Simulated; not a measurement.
Question: The mean radii <r> (bohr) of the occupied orbitals of an atom or ion are listed with their occupations. Method: scalar-relativistic Kohn-Sham, PBEsol, spin-polarised, spherical densities, point nucleus; computed with a radial shooting solver on a logarithmic mesh with Libxc functionals.

orbital  occ.      <r>
1s down     1  0.01157
1s up       1  0.01157
2s up       1  0.04857
2s down     1  0.04857
2p up       3  0.04692
2p down     3  0.04692
3s up       1   0.1259
3s down     1   0.1258
3p up       3   0.1329
3p down     3   0.1329
3d up       5   0.1216
3d down     5   0.1216
4s up       1   0.2698
4s down     1   0.2698
4p up       3   0.2960
4p down     3   0.2960
4d up       5   0.3057
4d down     5   0.3057
4f up       7   0.2946
4f down     7   0.2946
5s up       1   0.5445
5s down     1   0.5443
5p up       3   0.6209
5p down     3   0.6207
5d up       5   0.7149
5d down     5   0.7148
6s up       1    1.189
6s down     1    1.191
6p up       3    1.502
6p down     3    1.506
5f up       7    1.005
5f down     6    1.008

Name the element and its charge. Open shells, if any, are filled with parallel spins first.

Answer: Z = 102, nobelium, charge +3: No3+ in [Rn] 5f13. The 1s radius gives Z: for a bare nucleus <r> = (2 gamma + 1)/(2Z) with gamma = sqrt(1 - (Z/c)^2), 0.01145 bohr for Z = 102, and screening makes it slightly larger (0.01157 here). The occupations add up to 99, and the charge is Z minus that.

Run time: the calculation behind this took 0.38 s (wall time) on one thread (processor not recorded).
